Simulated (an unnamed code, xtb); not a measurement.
Species: Si2H2, charge 0, multiplicity 1. SMILES: [Si]=[SiH2]

Atoms: Si1, Si2, H3, H4. Bonds: Si1-Si2, Si1-H3, Si1-H4.

Optimised bond lengths (Å) and angles (degrees) at several levels: GFN-FF with xtb; GFN1-xTB with xtb; HF/def2-TZVP with the unnamed code; SVWN5/def2-TZVP with the unnamed code; MP2/def2-TZVP with the unnamed code.

```json
[
 {"coordinate": "Si1-Si2", "GFN-FF": "2.211", "GFN1-xTB": "2.219", "HF/def2-TZVP": "?", "SVWN5/def2-TZVP": "2.189", "MP2/def2-TZVP": "2.205"},
 {"coordinate": "Si1-H3", "GFN-FF": "1.438", "GFN1-xTB": "1.469", "HF/def2-TZVP": "?", "SVWN5/def2-TZVP": "1.499", "MP2/def2-TZVP": "1.479"},
 {"coordinate": "Si2-Si1-H3", "GFN-FF": "120.0", "GFN1-xTB": "131.1", "HF/def2-TZVP": "?", "SVWN5/def2-TZVP": "123.9", "MP2/def2-TZVP": "123.4"},
 {"coordinate": "H3-Si1-H4", "GFN-FF": "119.9", "GFN1-xTB": "97.9", "HF/def2-TZVP": "?", "SVWN5/def2-TZVP": "112.3", "MP2/def2-TZVP": "113.1"}
]
```

Question: Complete the blanks.

Answer: 
- Si1-Si2, HF/def2-TZVP: 2.183
- Si1-H3, HF/def2-TZVP: 1.474
- Si2-Si1-H3, HF/def2-TZVP: 123.8
- H3-Si1-H4, HF/def2-TZVP: 112.4
